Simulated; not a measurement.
Compare A (`C[SiH](O)[SiH2]O`) with its isomer B (`OC[SiH2][SiH2]O`).

Isolated molecules relaxed with PBE0-D4/def2-TZVP; ΔE leaves out vibrations. CBS: MP2 limit from def2 TZ/QZ plus the TZ coupled-cluster correction, frozen cores. DFT in def2-TZVPP. B3LYP here is the variant with VWN-RPA as its local correlation; programs differ in this. One conformer a species, not always the lowest.

Q: Which isomer does CCSD(T)/CBS put lower? Give the gap. (Estimate.)

A: the program gave: A, by 49.1 kcal/mol.

Q: Give E(B) − E(A) in kcal/mol with ωB97M-V, HF/def2-TZVPP, B3LYP, B3LYP-D4, CCSD/def2-TZVPP, CCSD(T)/def2-TZVPP, r2SCAN-D4. (Best estimate.)

A: The calculation gave: ωB97M-V 48.7, HF/def2-TZVPP 48.8, B3LYP 47.4, B3LYP-D4 48.0, CCSD/def2-TZVPP 48.5, CCSD(T)/def2-TZVPP 48.4, r2SCAN-D4 49.0. None reverses the order clearly.

Largest T1 diagnostic: 0.012.

From PBE to PBE0 (25 % exact exchange), in def2-TZVPP and without D4, E(B) − E(A) moves by +1.4 kcal/mol.

Wall-clock times of runs on species here (13 atoms): PBE0-D4/def2-TZVPP single point (2 runs), 3.4 to 3.9 s each; CCSD(T)/def2-TZVPP single point (2 runs), 4.3 to 4.4 min each. They ran on 4 threads of Arm Neoverse V2. The hosts were shared, so the times are rough. The program was a development build.
